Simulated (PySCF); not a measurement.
## C₆ coefficients of unlike pairs at PBE

Calculated with PySCF 2.14 from the dipole response of each species, C₆(A,B) = (3/π) ∫ α_A(iu) α_B(iu) du, in atomic units, from isotropic polarisabilities. For ions this is the dispersion term alone; charge-induced terms of lower order in 1/R come first.

```json
{"species": "Ru(2+)", "configuration": "[Kr] 4d6 (5D)", "basis": "def2-TZVPPD with the def2 core potential (28 electrons) (6s4p3d2f1g)", "relativity": "core potential", "α (bohr³)": "7.350", "C₆ (like pair)": "37.14"}
{"species": "At-", "configuration": "[Rn] (1S)", "basis": "aug-cc-pwCVTZ-DK3 with one added diffuse shell each of s, d, f type (12s10p9d6f1g)", "relativity": "spin-free X2C", "α (bohr³)": "95.44", "C₆ (like pair)": "1506"}
{"species": "Ti+", "configuration": "[Ar] 3d2 4s1 (4F)", "basis": "dyall-av2z (16s12p7d2f)", "relativity": "none", "α (bohr³)": "48.08", "C₆ (like pair)": "305.0"}
{"species": "Br", "configuration": "[Ar] 3d10 4s2 4p5 (2P)", "basis": "aug-cc-pVDZ-PP with ECP10MDF (5s4p3d)", "relativity": "core potential", "α (bohr³)": "20.51", "C₆ (like pair)": "166.1"}
```

Q: Estimate C₆ for Ti+ with Ru(2+).

A: The integral gives 83.97. The combination rule 2 C_A C_B / (C_A α_B/α_A + C_B α_A/α_B) gives 78.24 and the geometric mean 106.4.

No spin-orbit coupling is included.

The other pairs:

| pair | C₆ |
| --- | --- |
| At-, Ru(2+) | 198.7 |
| Br, Ti+ | 203.0 |
| Br, Ru(2+) | 74.26 |
| Br, At- | 473.3 |
| Ti+, At- | 672.3 |
